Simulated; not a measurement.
Values are calculated unless marked as measured or tabulated.
Isoelectronic series with 5 electrons, all held in the configuration [He] 2s2 2p1, which need not be the ground one along the series. Code: a radial shooting solver on a logarithmic mesh with Libxc functionals. Model: Dirac Kohn-Sham, PBEsol, spin-unpolarised, spherical densities, finite nucleus; open shells fill j = l - 1/2 first; Fermi nuclear charge, rms radius of each element as measured or else 0.836 A^(1/3) + 0.57 fm. Total energies (hartree) and mean radii <r> (bohr) (* marks an orbital that is empty in some or all of the ions):

| ion | E (hartree) | 2p3/2* | 2p1/2 | 2s1/2 | 1s1/2 |
|---|---|---|---|---|---|
| B | -24.46981 | 2.303 | 2.302 | 1.959 | 0.3303 |
| Ne5+ | -115.75423 | 0.6682 | 0.6671 | 0.7354 | 0.1576 |
| P10+ | -276.36554 | 0.3985 | 0.3970 | 0.4539 | 0.1031 |
| Ca15+ | -506.98141 | 0.2843 | 0.2824 | 0.3278 | 0.07645 |
| Mn20+ | -808.62684 | 0.2209 | 0.2186 | 0.2559 | 0.06060 |
| Zn25+ | -1182.67144 | 0.1806 | 0.1778 | 0.2094 | 0.05008 |
| Br30+ | -1630.85733 | 0.1526 | 0.1493 | 0.1767 | 0.04257 |
| Zr35+ | -2155.34134 | 0.1321 | 0.1283 | 0.1524 | 0.03692 |
| Rh40+ | -2758.73916 | 0.1163 | 0.1121 | 0.1336 | 0.03250 |
| Sn45+ | -3444.20505 | 0.1039 | 0.09912 | 0.1186 | 0.02895 |
| Cs50+ | -4215.5055 | 0.09375 | 0.08850 | 0.1062 | 0.02602 |
| Nd55+ | -5077.1427 | 0.08537 | 0.07960 | 0.09588 | 0.02355 |
| Tb60+ | -6034.4683 | 0.07830 | 0.07200 | 0.08707 | 0.02144 |
| Yb65+ | -7093.8473 | 0.07226 | 0.06542 | 0.07943 | 0.01960 |
| Re70+ | -8263.1341 | 0.06703 | 0.05963 | 0.07272 | 0.01799 |
| Hg75+ | -9551.5677 | 0.06246 | 0.05447 | 0.06677 | 0.01655 |
| At80+ | -10970.5916 | 0.05842 | 0.04983 | 0.06142 | 0.01525 |
| Th85+ | -12533.6154 | 0.05483 | 0.04559 | 0.05657 | 0.01407 |

Timing: 18 timed runs behind this took 0.03 to 0.04 s of wall time each (median 0.03 s), on one thread (processor not recorded).
